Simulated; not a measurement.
Reaction (redistribution): `ClBCCl` + `CC[N](C)[AlH2]` → `CCN(C)BCl` + `[AlH2][CH2]Cl`

Program: an electronic-structure code. Geometries: PBE0-D4/def2-TZVP. ΔE: electronic, gas phase. CCSD(T)/CBS is the MP2 limit (def2-TZVPP, def2-QZVPP) plus CCSD(T) − MP2 in def2-TZVPP, frozen cores. Functionals use def2-TZVPP. B3LYP here is the variant with VWN-RPA as its local correlation; programs differ in this. Each species was taken in one conformer, which may not be the lowest.

| level | ΔE (kcal/mol) | difference from CCSD(T)/CBS |
| --- | --- | --- |
| r2SCAN-D4 | -9.8 | 1.3 |
| PBE0-D4 | -11.1 | 0.0 |
| B3LYP-D4 | -10.8 | 0.3 |
| B2PLYP | -10.7 | 0.4 |
| PBE | -10.5 | 0.6 |
| PBE0 | -11.2 | -0.1 |
| HF/def2-TZVPP | -11.3 | -0.2 |
| MP2/def2-TZVPP | -10.5 | 0.6 |
| SCS-MP2/def2-TZVPP | -10.4 | 0.7 |
| CCSD/def2-TZVPP | -10.7 | 0.4 |
| CCSD(T)/def2-TZVPP | -10.5 | 0.6 |
| HF/def2-QZVPP | -11.4 | -0.3 |
| MP2/def2-QZVPP | -10.9 | 0.2 |
| SCS-MP2/def2-QZVPP | -10.9 | 0.2 |
| HF/CBS(def2) | -11.4 | -0.3 |
| CCSD/CBS(def2) | -11.3 | -0.2 |
| CCSD(T)/CBS | -11.1 | 0 |

Largest T1 diagnostic among the species: 0.012.

In def2-TZVPP, CCSD(T) changes the Hartree–Fock value by +0.8 kcal/mol (the triples alone add +0.2 kcal/mol) and MP2 changes it by +0.8 kcal/mol.

CCSD(T)/CBS has its own doubt, a few kJ/mol and more with outer-core shells, so smaller differences from it don't rank the levels.

Wall-clock times of runs on species here (7 to 15 atoms): PBE0-D4/def2-TZVPP single point (4 runs), 2.7 to 20 s each on 2 to 4 threads, plus one NVIDIA H100 GPU for one of the runs; PBE0-D4/def2-TZVP vibrational analysis (3 runs), 61 s to 3 min each on 2 to 4 threads. They ran on AMD EPYC 7R13 or Arm Neoverse V1 (where recorded). Some hosts and some GPUs were shared with other jobs. The program was a development build.
